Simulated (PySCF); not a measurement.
**TDDFT excited states: C8H9Cl**

Compound: 1-chloro-3-ethylbenzene, C8H9Cl.
InChI=1S/C8H9Cl/c1-2-7-4-3-5-8(9)6-7/h3-6H,2H2,1H3

Level of theory: TDDFT B3LYP/def2-SVPD, vertical, gas phase, core orbitals frozen in the response (PySCF). The structure is a single PBE0-D3(BJ)/def2-SVP conformer in the gas phase; no vibrational or solvent corrections. Torsions of this conformer, `[CH3:1][CH2:2][c:3]1[cH:4][cH:5][cH:6][c:7]([Cl:8])[cH:9]1`: C1–C2–C3–C4 -89°.

```csv
state,E (eV),E (kJ/mol),λ (nm),f,"main configurations (H = HOMO, L = LUMO)"
S1,5.10,492,242.9,0.0045,"H→L (52%), H-1→L+1 (27%), H→L+1 (13%)"
S2,5.70,550,217.5,0.052,"H→L+1 (57%), H-1→L (22%), H→L (16%)"
S3,6.19,597,200.4,0.0087,"H→L+2 (81%), H→L+3 (14%)"
S4,6.42,620,193.0,0.411,"H-1→L+1 (30%), H-1→L (22%), H→L (16%)"
S5,6.48,626,191.2,0.439,"H-1→L (37%), H-1→L+1 (24%), H→L+1 (12%)"
S6,6.60,637,187.8,0.043,"H→L+3 (55%), H→L+2 (15%), H-1→L+2 (12%)"
S7,6.65,641,186.5,0.091,"H-1→L+2 (65%), H→L+3 (15%)"
S8,6.81,657,182.1,0.0001,"H-2→L (61%), H-2→L+1 (38%)"
S9,6.94,670,178.5,0.0026,"H-2→L+1 (60%), H-2→L (38%)"
S10,7.00,676,177.1,0.0067,H-1→L+3 (83%)
```

Triplets, Tamm–Dancoff:

```csv
state,E (eV),λ (nm),"main configurations (H = HOMO, L = LUMO)"
T1,3.98,311.4,"H→L+1 (50%), H-1→L (24%), H→L (15%)"
T2,4.48,276.5,"H→L (72%), H-1→L+1 (16%), H→L+1 (11%)"
T3,4.57,271.2,"H-1→L (62%), H→L+1 (31%)"
T4,4.95,250.3,"H-1→L+1 (72%), H-1→L (11%), H→L (10%)"
```

The lowest singlet comes at 243 nm (492 kJ/mol) in the ultraviolet; it is very weak; its leading configuration is HOMO→LUMO (52%). The most intense listed level is S5 at 6.48 eV (191 nm, f = 0.439), 1.38 eV above S1. Löwdin shares by element: HOMO carbon 51% or more, chlorine 22% (atoms not listed hold the other 27%); LUMO carbon 68% or more (atoms not listed hold the other 32%). Weighted by f, the mean energy of these states is 6.44 eV. The listed states span 1.90 eV, and the widest gap between neighbours is 0.60 eV (S1 to S2). The oscillator strengths of these states sum to 1.058; summed over the whole spectrum of an exact calculation they would give the number of electrons, 74 (Thomas–Reiche–Kuhn). All these states lie below the vertical ionisation energy of 8.76 eV (ΔSCF). Only the lowest 10 singlets were computed, as vertical energies without vibronic structure.

Time and hardware: the TDDFT B3LYP/def2-SVPD run behind this (18 atoms in its input) took 4.1 min of wall time on one thread (processor not recorded).
